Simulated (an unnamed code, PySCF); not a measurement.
Quantity: isomer energy relative to the lowest isomer of its set, in kcal/mol, for 12 gas-phase cases. Each level is set beside frozen-core CCSD(T)/cc-pVTZ (unnamed code) at the same geometry; that level has limits of its own, so these are differences and not errors against nature. The cases were drawn at random from main-group species without core potentials whose T1 diagnostic is under 0.02 (0.04 for open shells) and whose DFT solution showed no instability where it was tested. HF, MP2 and DFT values come from PySCF or the unnamed code, semi-empirical ones (differences of heats of formation) from MOPAC.

| case | reference level | PBE-D3(BJ)/def2-TZVP |
|---|---|---|
| `S=C1C[C@@H](S)S1` (S–C–S–H torsion 58°) against `SC1=CCSS1` (H–S–C–S torsion 48°) | 4.95 | 4.28 |
| `S=C(S)/C=C/S` against `SC1=CCSS1` (H–S–C–S torsion 48°) | 7.28 | 5.89 |
| `C#C[C@@H](S)SS` against `SC1=CCSS1` (H–S–C–S torsion 48°) | 33.6 | 37.2 |
| `S=C=CC(S)S` against `SC1=CCSS1` (H–S–C–S torsion 48°) | 23.6 | 24.9 |
| `S=CCSC=S` against `SC1=CCSS1` (H–S–C–S torsion 48°) | 14.8 | 16.0 |
| `SC=C1SCS1` (H–S–C–C torsion 99°) against `SC1=CCSS1` (H–S–C–S torsion 48°) | 12.9 | 11.7 |
| `C=CC1SSS1` (C–C–C–S torsion 125°) against `SC1=CCSS1` (H–S–C–S torsion 48°) | 17.5 | 19.4 |
| `S=CCC(=S)S` against `SC1=CCSS1` (H–S–C–S torsion 48°) | 10.5 | 13.1 |
| `SSC1=C[C@@H]1S` against `SC1=CCSS1` (H–S–C–S torsion 48°) | 45.8 | 42.6 |
| `SC1=CS[C@@H]1S` (H–S–C–C torsion -7°, S–C–S–H torsion -61°) against `SC1=CCSS1` (H–S–C–S torsion 48°) | 19.3 | 20.2 |
| `SSC1=C(S)C1` against `SC1=CCSS1` (H–S–C–S torsion 48°) | 44.1 | 39.5 |
| `CSC(S)=C=S` against `SC1=CCSS1` (H–S–C–S torsion 48°) | 20.1 | 17.3 |

```tsv
level	cases	mean signed difference	mean absolute difference	largest
PBE-D3(BJ)/def2-TZVP	12	-0.21	2.11	-4.59
frozen-core MP2/cc-pVTZ	12	+0.61	0.84	+2.39
HF/cc-pVTZ	12	-0.55	1.27	-3.64
```

PBE-D3(BJ)/def2-TZVP lies farthest off for `SSC1=C(S)C1` against `SC1=CCSS1` (H–S–C–S torsion 48°) (-4.59 kcal/mol); `C#C[C@@H](S)SS` against `SC1=CCSS1` (H–S–C–S torsion 48°) (+3.61 kcal/mol); `SSC1=C[C@@H]1S` against `SC1=CCSS1` (H–S–C–S torsion 48°) (-3.23 kcal/mol). It lies closest for `S=C1C[C@@H](S)S1` (S–C–S–H torsion 58°) against `SC1=CCSS1` (H–S–C–S torsion 48°) (-0.68 kcal/mol); `SC1=CS[C@@H]1S` (H–S–C–C torsion -7°, S–C–S–H torsion -61°) against `SC1=CCSS1` (H–S–C–S torsion 48°) (+0.87 kcal/mol); `S=CCSC=S` against `SC1=CCSS1` (H–S–C–S torsion 48°) (+1.18 kcal/mol).
